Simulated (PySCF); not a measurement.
Ac(III) with different ligands

Computed with PySCF 2.14.0, PBE0, def2-SVP on the ligands, density fitting, scalar-relativistic core potentials, no spin-orbit coupling, vacuum. The metal has Stuttgart RSC 1997 with ECP60. Each complex is relaxed within the symmetry of a template of the same shape. Distances are means of the shortest metal–ligand contacts, charges and spins Mulliken's; removal energies are rigid, with the ligand's formal charge and no counterpoise, so too large; for an anion taken off a cation in vacuum most of it is the attraction of opposite charges, and multiply charged cations can part far more cheaply with an electron moved from ligand to metal.

```csv
complex,point group,M–first ligand (Å),charge on M (e),HOMO–LUMO gap (eV),removal of one first-named ligand (eV),"strongest infrared band, degenerate modes summed (cm⁻¹)",unstable modes (below −25 cm⁻¹)
[Ac(OH)2]+,C2v,2.127,1.44,6.79,16.64,–,0
[AcCl2]+,C2v,2.572,1.31,5.87,13.90,359,0
[AcH2]+,C2v,2.092,1.17,4.68,14.51,1517,0
```

Question: What does the calculation give for [AcF2]+?

Answer: point group: C2v, M–first ligand (Å): 2.104, charge on M (e): 1.71, HOMO–LUMO gap (eV): 8.05, removal of one first-named ligand (eV): 16.65, strongest infrared band, degenerate modes summed (cm⁻¹): 589, unstable modes (below −25 cm⁻¹): 0.
```xyz
3

Ac    0.0000    0.0000   -0.3056
F     1.7471    0.0000    0.8670
F    -1.7471    0.0000    0.8670
```

One start shape was tried for each, so a minimum needn't be the lowest isomer.

Cost: 16 timed runs behind this (inputs of 3 to 5 atoms) took 0.6 s to 2.1 min of wall time each (median 18 s), on 2 threads of various Arm Neoverse and Intel Xeon processors. The hosts were shared with other jobs, which can slow a run.
